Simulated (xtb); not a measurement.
Someone meant to run GFN2-xTB run with xtb on CH$_{3}$Te, charge +1, singlet, at a GFN2-xTB geometry (a state made from the parent by changing its charge).

Input for xtb:
```
$ xtb mol.xyz --gfn 2 --chrg 1 --uhf 0 --json

# file mol.xyz
5

C    -3.37477093   -0.21450083    0.05897926
Te    0.62299079    0.03178793   -0.00819132
H    -4.08460657   -1.60162557   -1.32167921
H    -4.09943188   -0.45624697    1.99563225
H    -3.96285693    1.69190508   -0.60187972
```

The log (banner, timings and long lists left out):

```
 239     -5.4262734  0.142150E+00  0.756E+01    0.08       1.0  T
 240     -5.6147688 -0.188495E+00  0.107E+02    0.41       1.0  T
 241     -5.6069615  0.780732E-02  0.974E+01    0.19       1.0  T
 242     -5.6274197 -0.204582E-01  0.110E+02    0.44       1.0  T
 243     -5.6306005 -0.318075E-02  0.109E+02    0.51       1.0  T
 244     -5.6353936 -0.479317E-02  0.111E+02    0.65       1.0  T
 245     -5.6404179 -0.502428E-02  0.108E+02    0.67       1.0  T
 246     -5.6502949 -0.987697E-02  0.104E+02    0.66       1.0  T
 247     -4.5444484  0.110585E+01  0.924E+01    0.19       1.0  T
 248     -4.5606552 -0.162068E-01  0.640E+01    0.29       1.0  T
 249     -5.6639043 -0.110325E+01  0.317E+01    0.32       1.0  T
 250     -5.6564447  0.745960E-02  0.928E+01    0.31       1.0  T

   *** convergence criteria cannot be satisfied within 250 iterations ***

         #    Occupation            Energy/Eh            Energy/eV
      -------------------------------------------------------------
         1        2.0000           -1.0501247             -28.5753
         2        2.0000           -0.7732499             -21.0412
         3        2.0000           -0.6604376             -17.9714
         4        2.0000           -0.6205030             -16.8847
         5        2.0000           -0.6178829             -16.8134
         6        1.9949           -0.6049897             -16.4626 (HOMO)
         7        0.0051           -0.5936316             -16.1535 (LUMO)
         8                         -0.5498455             -14.9621
         9                         -0.5404235             -14.7057
ERROR STOP

Error termination. Backtrace:
        10                         -0.5105377             -13.8924
        11                         -0.5055424             -13.7565
       ...                                ...                  ...
        16                         -0.0990145              -2.6943
      -------------------------------------------------------------
                  HL-Gap            0.0113581 Eh            0.3091 eV
             Fermi-level           -0.5993107 Eh          -16.3081 eV

########################################################################
[ERROR] Program stopped due to fatal error
-3- Single point calculation terminated
-2- xtb_calculator_singlepoint: Electronic structure method terminated
-1- scf: Self consistent charge iterator did not converge
########################################################################

abnormal termination of xtb
```

**Question.** Find the mistake and give the fix.

**Answer.** Coordinates in bohr were typed where the program reads ångström. The run doesn't converge: `-1- scf: Self consistent charge iterator did not converge`. Mend: convert the coordinates to ångström or declare the unit.
```diff
-C    -3.37477093   -0.21450083    0.05897926
-Te    0.62299079    0.03178793   -0.00819132
-H    -4.08460657   -1.60162557   -1.32167921
-H    -4.09943188   -0.45624697    1.99563225
-H    -3.96285693    1.69190508   -0.60187972
+C     -1.78585187    -0.11350895     0.03121048
+Te     0.32967253     0.01682145    -0.00433466
+H     -2.16148071    -0.84754375    -0.69940252
+H     -2.16932593    -0.24143550     1.05604311
+H     -2.09705358     0.89531761    -0.31850103
```
The mended run converges to -6.19744 Eh.
